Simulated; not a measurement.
The numbers below are computed, except where a source is named.
All-electron atom: Al in [He] 2s2 2p4 3s2 3p1 4p2 (not the ground configuration).

Level of theory: scalar-relativistic Kohn-Sham, PBE, spin-polarised, spherical densities, finite nucleus; open shells are filled with parallel spins first; Fermi nuclear charge, rms radius 3.061 fm (a radial shooting solver on a logarithmic mesh with Libxc functionals).

Energy parts (Ry):
| part | energy |
|---|---|
| total | -472.15721 |
| kinetic | 473.18614 |
| electron-nucleus | -1099.67791 |
| Hartree | 188.00554 |
| exchange-correlation | -33.67098 |

Orbitals (lengths in bohr, moments of r in powers of bohr; r(max) is where P^2 peaks):
orbital	occ.	eigenvalue (Ry)	r(max)	<r^2>
1s up	1	-116.0115	0.07838	0.01945
1s down	1	-115.7614	0.07831	0.01937
2s up	1	-11.53854	0.4799	0.4105
2s down	1	-11.04313	0.4831	0.4204
2p up	3	-8.87407	0.4049	0.3668
2p down	1	-8.32472	0.4098	0.3814
3s up	1	-1.64664	1.652	4.058
3s down	1	-1.49955	1.674	4.257
3p up	1	-1.07018	1.780	5.047
3p down	0	-0.93530	1.821	5.459
3d up	0	-0.31690	2.058	10.17
4s up	0	-0.27159	4.890	32.33
3d down	0	-0.22334	2.183	10.24
4p up	2	-0.16720	5.670	43.82

The highest occupied level is 4p up at -2.275 eV. The configuration is held as typed, so some empty levels lie below it. The electron density at the nucleus is 1525 e/bohr^3 (large components only).

Run time: the run behind this took 0.21 s of wall time on one thread (processor not recorded).
